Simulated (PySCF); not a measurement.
HCl2FSSi, singlet, at a GFN2-xTB geometry.

Here is a job for PySCF.
```python
from pyscf import gto, scf, mcscf
import numpy

mol = gto.Mole()
mol.atom = '''
    F    -0.38930945    0.40665327    1.70994084
    Si   -0.08592357    0.04878326    0.16755268
    S     1.82821102   -0.90953222    0.14361714
    Cl   -1.49127436   -1.21546995   -0.44466200
    Cl   -0.09816747    1.81183116   -0.77851503
    H     2.47584961    0.07153005    0.76093052
'''
mol.basis = '6-31g'
mol.verbose = 4
mol.build()

mf = scf.RHF(mol)
mf.kernel()
mc = mcscf.CASSCF(mf, 4, 4)
mc.fix_spin_(ss=0.0)
mc.kernel()
occ = numpy.linalg.eigvalsh(mc.fcisolver.make_rdm1(mc.ci, mc.ncas, mc.nelecas))[::-1]
ss = mc.fcisolver.spin_square(mc.ci, mc.ncas, mc.nelecas)[0]
print('natural occupations', occ.round(4), ' <S^2>', round(ss, 4))
```

### Question
What does this run give for the natural occupations of the active orbitals, SCF-reference HOMO-LUMO gap, SCF-reference Mulliken (on the basis functions themselves) charges in atom order?

### Answer

The natural occupations of the active orbitals is 1.99, 1.98, 0.02, 0.01. The SCF-reference HOMO-LUMO gap is 14.09 eV. The SCF-reference Mulliken (on the basis functions themselves) charges in atom order is F1 -0.54, Si2 1.22, S3 -0.25, Cl4 -0.26, Cl5 -0.27, H6 0.09.
